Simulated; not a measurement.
Np36+, configuration [Kr] 4d10 4f11. All-electron calculation, Dirac Kohn-Sham, PBE, spin-unpolarised, spherical densities, point nucleus; open shells are shared between the two j in proportion to 2j + 1. Program: a radial shooting solver on a logarithmic mesh with Libxc functionals.

Unscreened Slater integrals over Kohn-Sham orbitals (eV). Large and small components are both included. Empty in this configuration: 5s1/2.

| integral | value |
|---|---|
| F0(4f7/2,4f7/2) | 76.193 |
| F2(4f7/2,4f7/2) | 40.197 |
| F4(4f7/2,4f7/2) | 26.187 |
| F6(4f7/2,4f7/2) | 19.144 |
| F0(4f7/2,4f5/2) | 76.690 |
| F2(4f7/2,4f5/2) | 40.385 |
| F4(4f7/2,4f5/2) | 26.292 |
| G2(4f7/2,4f5/2) | 39.970 |
| G4(4f7/2,4f5/2) | 26.034 |
| G6(4f7/2,4f5/2) | 19.030 |
| F0(4f7/2,4d5/2) | 73.242 |
| F2(4f7/2,4d5/2) | 36.525 |
| F4(4f7/2,4d5/2) | 23.712 |
| G1(4f7/2,4d5/2) | 38.389 |
| G3(4f7/2,4d5/2) | 26.137 |
| G5(4f7/2,4d5/2) | 19.096 |
| F0(4f7/2,4d3/2) | 74.357 |
| F2(4f7/2,4d3/2) | 37.262 |
| G3(4f7/2,4d3/2) | 26.892 |
| G5(4f7/2,4d3/2) | 19.586 |
| F0(4f7/2,5s1/2) | 50.641 |
| G3(4f7/2,5s1/2) | 5.7649 |
| F0(4f5/2,4f5/2) | 77.200 |
| F2(4f5/2,4f5/2) | 40.590 |
| F4(4f5/2,4f5/2) | 26.411 |
| F0(4f5/2,4d5/2) | 73.670 |
| F2(4f5/2,4d5/2) | 36.536 |
| F4(4f5/2,4d5/2) | 23.654 |
| G1(4f5/2,4d5/2) | 37.987 |
| G3(4f5/2,4d5/2) | 25.878 |
| G5(4f5/2,4d5/2) | 18.909 |
| F0(4f5/2,4d3/2) | 74.809 |
| F2(4f5/2,4d3/2) | 37.301 |
| G1(4f5/2,4d3/2) | 39.838 |
| G3(4f5/2,4d3/2) | 26.944 |
| F0(4f5/2,5s1/2) | 50.781 |
| G3(4f5/2,5s1/2) | 5.6556 |
| F0(4d5/2,4d5/2) | 71.725 |
| F2(4d5/2,4d5/2) | 36.576 |
| F4(4d5/2,4d5/2) | 24.794 |
| F0(4d5/2,4d3/2) | 72.718 |
| F2(4d5/2,4d3/2) | 36.963 |
| G2(4d5/2,4d3/2) | 36.677 |
| G4(4d5/2,4d3/2) | 24.873 |
| F0(4d5/2,5s1/2) | 50.149 |
| G2(4d5/2,5s1/2) | 6.1849 |
| F0(4d3/2,4d3/2) | 73.772 |
| F2(4d3/2,4d3/2) | 37.454 |
| F0(4d3/2,5s1/2) | 50.457 |
| G2(4d3/2,5s1/2) | 5.8636 |
| F0(5s1/2,5s1/2) | 42.348 |

The run behind this took 0.13 s of wall time on one thread of Arm Neoverse V2. The host was shared with other jobs.
